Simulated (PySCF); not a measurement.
Input of a run (PBE0-D3(BJ)/def2-SVP geometry optimisation, gas phase (PySCF 2.14.0)), started from a GFN2-xTB structure with every atom displaced at random (by about 0.01 Å):
```
{"job": {"xc": "PBE0", "basis": "def2-SVP", "d3": "d3bj", "grid": 1, "shake": 0.01, "kind": "geom"}, "charge": 0, "multiplicity": 1}
Si    -1.852410    -0.028910    -0.059680
C     -0.112650     0.229140     0.601790
C      0.764220     1.119240    -0.234140
C      1.656450     0.132280    -0.516170
Cl     3.035530    -0.015630    -1.476100
C      0.892570    -0.905530     0.281060
H     -2.510000    -1.060380     0.719040
H     -1.782440    -0.380240    -1.477920
H     -2.603720     1.261150     0.107090
H     -0.117770     0.501040     1.671350
H      0.721660     2.159110    -0.472700
H      1.446460    -1.296390     1.149430
H      0.467930    -1.731760    -0.303370
```

Output (energies in Eh, forces in Eh/bohr):
```
step   0  E = -905.46728786  max force = 0.033135
step   1  E = -905.46914129  max force = 0.020379
step   2  E = -905.47033317  max force = 0.004496
step   3  E = -905.47067013  max force = 0.004967
step   4  E = -905.47081116  max force = 0.001283
step   5  E = -905.47085251  max force = 0.000760
step   6  E = -905.47087902  max force = 0.000579
step   7  E = -905.47088803  max force = 0.000264
optimisation converged
```

Task: Summarise the run.

Result: The energy falls by 0.098 eV over 8 energy and gradient evaluations, the largest force component goes from 0.0331 to 2.6e-04 Eh/bohr, and the atoms move by 0.047 Å rms after alignment. The bond that changes most is Si1–H7 (SiH3 silicon to Si–H hydrogen), which lengthens by 0.046 Å. Bonds longer at the end by more than 0.005 Å: 8 of 13; shorter: 3. Among the angles that change most is C3–C4–C6, from 93.3° to 96.0°. The energy never rose by more than 1e-6 Eh on the way. The first step brought 51 % of the lowering.

Task: What are the final bond lengths?

Result: Si1–C2 1.891 Å, C2–C3 1.516 Å, C3=C4 1.341 Å, C4–Cl5 1.711 Å, C4–C6 1.499 Å, C2–C6 1.568 Å, Si1–H7 1.496 Å, Si1–H8 1.495 Å, Si1–H9 1.495 Å, C2–H10 1.105 Å, C3–H11 1.091 Å, C6–H12 1.101 Å, C6–H13 1.103 Å. Numbering counts from 1 in the input's order; the species is `ClC1C[C@H]([SiH3])C=1`.

The run used 127 basis functions and 55 SCF cycles in all. On an Arm Neoverse V1 with one thread, on a shared host, this took 59 s of wall time and 0.55 GiB of memory at its peak.

Whether it is a minimum is left open (no frequencies).
